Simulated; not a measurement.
Reactions of `C[CH]1[CH2][GaH]1`.

Program: an electronic-structure code. Geometries: PBE0-D4/def2-TZVP. ΔE: electronic, gas phase. CCSD(T)/CBS adds triple-zeta CCSD(T) − MP2 to the extrapolated MP2 energy (def2 sets, frozen cores). This one scheme is used for every species, atoms too. No spin–orbit coupling; open shells (•) take unrestricted orbitals. Spin–orbit coupling would lower the free atoms: a little for C; clearly for Ga. For Ga, Ge outer-core shells are correlated without core-valence functions, so the limit isn't a true one: a few kJ/mol of doubt a bond, and 10 to 20 or more in all where bonds break to atoms. Scalar relativity is left out up to krypton. One conformer a species, not always the lowest.

Order these by ΔE at CCSD(T)/CBS, lowest first. (Best estimate.)
A. `C[CH]1[CH2][GaH]1` → 3 C• + Ga• + 7 H•
B. `C[CH]1[CH2][GaH]1` → `[CH2]` (triplet) + `[CH2]1[CH2][GaH]1`
C. `C[CH]1[CH2][GaH]1` + H₂ → `[CH2]1[CH2][GaH]1` + CH₄
D. `C[CH]1[CH2][GaH]1` + GeH₄ → `[GeH3][CH]1[CH2][GaH]1` + CH₄
E. `C[CH]1[CH2][GaH]1` + `CBOC=O` → `CB(C)OC=O` + `[CH2]1[CH2][GaH]1`
F. `C[CH]1[CH2][GaH]1` + `B[SiH2]O` → `B[SiH2]OC` + `[CH2]1[CH2][GaH]1`

D (-96.3 kJ/mol), C (-67.5 kJ/mol), E (-48.6 kJ/mol), F (+52.8 kJ/mol), B (+435.6 kJ/mol), A (+3866.6 kJ/mol).

Largest T1 diagnostic: 0.016, for `[GeH3][CH]1[CH2][GaH]1`.

Wall times of runs on species here (2 to 13 atoms): PBE0-D4/def2-TZVP relaxation (11 runs), 0.15 to 62 s each; PBE0-D4/def2-TZVP vibrational analysis (10 runs), 0.15 s to 3.8 min each. They ran on 2 to 4 threads of various AMD EPYC, Arm Neoverse and Intel Xeon processors (where recorded). Some hosts were shared with other jobs. The program was a development build.
